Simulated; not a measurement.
The numbers below are computed, except where a source is named.
Question: Neutral livermorium, 116 electrons, occupied as [Rn] 5f14 6d10 7s2 7p4 (a chosen configuration; the ground configuration is not known). Level of theory: Dirac Kohn-Sham, PBE, spin-unpolarised, spherical densities, finite nucleus; open shells are shared between the two j in proportion to 2j + 1; Fermi nuclear charge, rms radius 6.12 fm (estimated from 0.836 A^(1/3) + 0.57 fm) (a radial shooting solver on a logarithmic mesh with Libxc functionals). Some entries of the table are withheld. Estimate them.

| orbital | occ. | eigenvalue (hartree) | <1/r> (bohr^-1) | r(max) (bohr) |
|---|---|---|---|---|
| 1s1/2 | 2 | -7753.391 | 204.4 | 0.004763 |
| 2s1/2 | 2 | -1604.094 | 55.60 | 0.03223 |
| 2p1/2 | 2 | -1570.021 | 57.02 | 0.02033 |
| 2p3/2 | 4 | -1080.577 | 30.00 | 0.03314 |
| 3s1/2 | 2 | -433.6633 | 19.22 | 0.09351 |
| 3p1/2 | 2 | -415.5540 | 19.46 | 0.08446 |
| 3p3/2 | 4 | -296.4654 | 12.29 | 0.1091 |
| 3d3/2 | 4 | -266.7197 | 12.19 | 0.08220 |
| 3d5/2 | 6 | -247.3722 | 11.21 | 0.08808 |
| 4s1/2 | 2 | -126.3418 | 8.117 | 0.2075 |
| 4p1/2 | 2 | -117.1336 | 8.097 | 0.2012 |
| 4p3/2 | 4 | -82.79760 | 5.671 | 0.2460 |
| 4d3/2 | 4 | -68.20529 | 5.504 | 0.2320 |
| 4d5/2 | 6 | -62.89531 | 5.154 | 0.2431 |
| 4f5/2 | 6 | -43.80256 | 4.946 | 0.1977 |
| 4f7/2 | 8 | -42.22197 | 4.816 | 0.2024 |
| 5s1/2 | 2 | -34.15167 | (1) | 0.4117 |
| 5p1/2 | 2 | -29.90558 | (2) | 0.4135 |
| 5p3/2 | 4 | -19.82036 | (3) | 0.4963 |
| 5d3/2 | 4 | -13.56632 | 2.532 | 0.5098 |
| 5d5/2 | 6 | -12.17781 | 2.387 | 0.5322 |
| 6s1/2 | 2 | -6.91971 | 1.701 | 0.8033 |
| 6p1/2 | 2 | -5.29701 | 1.598 | 0.8357 |
| 5f5/2 | 6 | -4.71190 | 2.045 | 0.5619 |
| 5f7/2 | 8 | -4.39855 | 1.991 | 0.5736 |
| 6p3/2 | 4 | -2.99417 | 1.197 | 1.023 |
| 6d3/2 | 4 | -1.06913 | 0.9594 | 1.182 |
| 6d5/2 | 6 | -0.86449 | 0.8916 | 1.249 |
| 7s1/2 | 2 | -0.77080 | 0.6649 | 1.748 |
| 7p1/2 | 1.33333 | -0.38495 | 0.5541 | 1.982 |
| 7p3/2 | 2.66667 | -0.14889 | 0.3749 | 2.714 |

Answer: 
(1) 5s1/2 <1/r> (bohr^-1): 3.751
(2) 5p1/2 <1/r> (bohr^-1): 3.667
(3) 5p3/2 <1/r> (bohr^-1): 2.730

Run time: the calculation behind this took 0.19 s of wall time on one thread (processor not recorded).
